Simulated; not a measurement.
The numbers below are computed, except where a source is named.
Kinetic energies: the exact non-interacting value of the Kohn-Sham orbitals and orbital-free approximations, as 100 (|E| - |E exact|)/|E exact|, negative where the magnitude is too small. Species: Sr [Kr] 5s2; N4+ [He] 2s1; Ca2+ [Ar]; Ne3+ [He] 2s2 2p3; Ac+ [Rn] 7s2. Code: a radial shooting solver on a logarithmic mesh with Libxc functionals. Model: non-relativistic Kohn-Sham, exchange-only B88, spin-polarised, spherical densities, point nucleus. Every spin shell is full or empty, so the densities are truly spherical. Functionals are evaluated on that one density, not self-consistently.

functional            Sr      N4+     Ca2+     Ne3+      Ac+
exact (hartree)  3131.58  48.3099  676.131  124.083  23722.0
Thomas-Fermi       -5.76    -9.94    -6.94    -8.63    -4.45
von Weizsacker    -54.48    -5.85   -43.28   -24.43   -65.85
TF + vW           +39.75   +84.21   +49.78   +66.94   +29.70
TF + vW/9          -0.71    +0.53    -0.64    -0.23    -0.65
TF + vW/5          +3.34    +8.89    +4.41    +6.48    +2.38
LC94               +0.06    +0.33    +0.09    +0.12    +0.04
revAPBEK           +0.34    +1.11    +0.52    +0.77    +0.19
Thakkar            -0.48    +0.54    -0.20    +0.12    -0.79
Pearson            -1.02    -3.96    -1.40    -2.77    -0.79
LKT               +21.33   +55.62   +27.99   +41.33   +15.30
PG1               +16.83   +48.32   +22.49   +34.77   +11.91
Ernzerhof          -0.38    +3.32    -0.10    +1.10    -0.45

Cost: 5 timed runs behind this took 0.08 to 0.34 s of wall time each (median 0.13 s), on one thread (processor not recorded).
